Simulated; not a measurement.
Reaction (ligand exchange at a Ga–C bond): `C/[C]([GaH2])=C\[S][AlH2]` + NH₃ → `[NH2][GaH2]` + `C/C=C\[S][AlH2]`

Computed with an electronic-structure code on PBE0-D4/def2-TZVP structures; ΔE is electronic, products minus reactants. CCSD(T)/CBS is the MP2 limit (def2-TZVPP, def2-QZVPP) plus CCSD(T) − MP2 in def2-TZVPP, frozen cores. This one scheme is used for every species. Double bonds are as drawn, so ΔE can hold a change between cis and trans. Functionals use def2-TZVPP. For Ga outer-core shells are correlated without core-valence functions, which leaves a few kJ/mol of doubt a bond. Scalar relativity is left out up to krypton. One conformer a species, not always the lowest.

```tsv
level	ΔE (kcal/mol)
r2SCAN-D4	-14.4
CCSD/def2-TZVPP	-13.7
```

Problem. What does CCSD(T)/CBS give? (Estimate.)

Solution. Computed: -12.9 kcal/mol. The listed levels differ from it by -1.5, -0.8 kcal/mol.

Largest T1 diagnostic among the species: 0.014.

The D4 term adds +2.6 kcal/mol with B3LYP and +1.5 kcal/mol with PBE0; it sums over pairs of atoms, weighted by their polarisabilities, and B3LYP, whose exchange is more repulsive, gets the larger term. In def2-TZVPP, CCSD(T) changes the Hartree–Fock value by +2.8 kcal/mol (the triples alone add +0.5 kcal/mol) and MP2 changes it by +2.9 kcal/mol.

B3LYP here is the variant with VWN-RPA as its local correlation; programs differ in this.

CCSD(T)/CBS has its own doubt, a few kJ/mol and more with outer-core shells, so smaller differences from it don't rank the levels.

Wall times of runs on species here (4 to 14 atoms): r2SCAN-D4/def2-TZVPP single point (4 runs), 0.7 to 6.5 s each on 2 to 4 threads, plus one NVIDIA H100 GPU for one of the runs; CCSD(T)/def2-QZVPP single point (2 runs), 10 to 34 s each on 2 to 4 threads. They ran on various AMD EPYC and Arm Neoverse processors. The hosts and some GPUs were shared, so the times are rough. The program was a development build.
